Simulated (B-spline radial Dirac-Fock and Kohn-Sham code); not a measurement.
Dipole and non-dipole photoemission parameters of U 5d5/2

System: neutral uranium, configuration 1s2 2s2 2p6 3s2 3p6 3d10 4s2 4p6 4d10 4f14 5s2 5p6 5d10 5f3 6s2 6p6 6d1 7s2; threshold 94.20 eV (tabulated edge). Model: Dirac-Hartree-Slater photoionisation with a Latter tail; cross sections with all multipoles, angular parameters from the dipole term and its interference with E2. Program: an atomic code on a B-spline grid.

For linearly polarised light dσ/dΩ = σ/(4π) [1 + β P₂(cos θ) + (δ + γ cos²θ) sin θ cos φ], with θ from the polarisation vector and φ the angle between the beam and the projection of the electron momentum on the plane normal to the polarisation.

```
hν (eV)  σ (kb)       β       γ       δ
    164     578   1.891  -0.246   0.030
    166     546   1.885  -0.223   0.030
    200     249   1.256   0.401  -0.036
    229     170   0.302   0.597  -0.092
    300     140  -0.644   0.023  -0.004
    364     146  -0.380  -0.086   0.060
    400     148  -0.184  -0.042   0.072
    461     147   0.105   0.060   0.073
    498     145   0.248   0.115   0.069
    761     112   0.834   0.245   0.028
    840     102   0.930   0.231   0.020
   1470    47.8   1.277   0.026   0.001
 1486.9    46.9   1.282   0.023   0.001
   1530    44.8   1.293   0.013   0.001
   2560       ?       ?       ?       ?
   2850    13.9   1.411   0.003   0.017
 2984.4    12.6   1.413   0.020   0.019
   3750    7.59   1.409   0.143   0.031
   4640    4.57   1.389   0.311   0.045
   4700    4.43   1.387   0.323   0.046
 5414.7    3.10   1.365   0.461   0.057
   7490    1.30   1.295   0.841   0.090
   8970   0.780   1.246   1.079   0.114
 9251.7   0.713   1.236   1.121   0.119
  10400   0.505   1.200   1.283   0.138
  15000   0.163   1.072   1.805   0.215
```

Question: Give the values at 2560 eV.

Answer: σ = 17.4 kb, β = 1.404, γ = -0.026, δ = 0.013.

Values without a named source are computed, but for edge energies of neutral atoms, which are taken from tables.
